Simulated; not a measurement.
Basis sets compared for Al(NCMe)H3 (C₂H₆AlN). Charge 0, multiplicity 1. Geometry PBE-D4/def2-SVP. The program on 2 threads of Arm Neoverse V1 on a shared host; times are rough, and most runs start from earlier orbitals.

```xyz
10

Al   -1.519   -0.067   -1.878
C     0.494    0.021    0.602
C     1.400    0.062    1.732
N    -0.237   -0.011   -0.306
H     2.445    0.162    1.377
H     1.310   -0.871    2.324
H     1.156    0.925    2.382
H    -2.911   -0.160   -1.066
H    -0.987   -1.408   -2.601
H    -1.150    1.347   -2.564
```

Binding counts from free atoms (Al doublet, C triplet, N quartet, H doublet) in the same basis, without a counterpoise term.

| level | functions | energy (Eh) | HOMO (eV) | LUMO (eV) | binding per atom (eV) | wall time |
| --- | --- | --- | --- | --- | --- | --- |
| HF/STO-3G | 30 | -371.0139 | -7.50 | 7.20 | 3.37 | 0.1 s |
| PBE-D4/def2-SVP | 90 | -376.4918 | -5.89 | -1.97 | 3.78 | 1.1 s |
| PBE0-D4/def2-SVP | 90 | -376.5275 | -7.10 | -0.96 | 3.70 | 1.1 s |

(1) Estimate the rows for HF/def2-TZVP, PBE-D4/def2-TZVP (with forces), PBE0-D4/def2-TZVP.

## Answers

(1) 
| level | functions | energy (Eh) | HOMO (eV) | LUMO (eV) | binding per atom (eV) | wall time |
| --- | --- | --- | --- | --- | --- | --- |
| HF/def2-TZVP | 166 | -375.6428 | -10.17 | 2.35 | 2.67 | 1.1 s |
| PBE-D4/def2-TZVP (with forces) | 166 | -376.7265 | -5.95 | -2.05 | 3.75 | 2.4 s |
| PBE0-D4/def2-TZVP | 166 | -376.7589 | -7.14 | -1.02 | 3.67 | 2.5 s |
